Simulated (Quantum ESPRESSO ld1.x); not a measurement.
Am29+, configuration [Kr] 4d10 4f14 5s2 5p4. All-electron calculation, scalar-relativistic Kohn-Sham, LDA (Slater exchange, VWN5 correlation), spin-polarised, spherical densities, point nucleus; open shells are filled with parallel spins first. Program: ld1.x of Quantum ESPRESSO 7.5.

Normalised radial functions P(r) = r R(r), r in bohr:

r,4f down,5p down
0.0008886,0.0000,0.0059
0.001315,0.0000,0.0109
0.001946,0.0000,0.0203
0.00288,0.0000,0.0373
0.004263,0.0000,0.0677
0.006308,0.0001,0.1198
0.009336,0.0004,0.2028
0.01382,0.0015,0.3188
0.02045,0.0059,0.4409
0.03026,0.0220,0.4798
0.04479,0.0751,0.2828
0.06628,0.2264,-0.2163
0.09809,0.5754,-0.6559
0.1452,1.1625,-0.2875
0.2148,1.7380,0.7414
0.3179,1.7694,0.6471
0.4705,1.1112,-0.9411
0.6908,0.3736,-1.4860
1.022,0.0472,-0.5498
1.513,0.0014,-0.0455

4f down: eigenvalue -1213.9 eV, 0 radial nodes, <r> = 0.324 bohr, 90 % of the charge inside 0.496 bohr. 5p down: eigenvalue -930.93 eV, 3 radial nodes at r = 0.0571, 0.163, 0.379 bohr, <r> = 0.639 bohr, 90 % of the charge inside 0.894 bohr.

Time and hardware: the run behind this took 0.91 s (wall time) on one thread (processor not recorded).
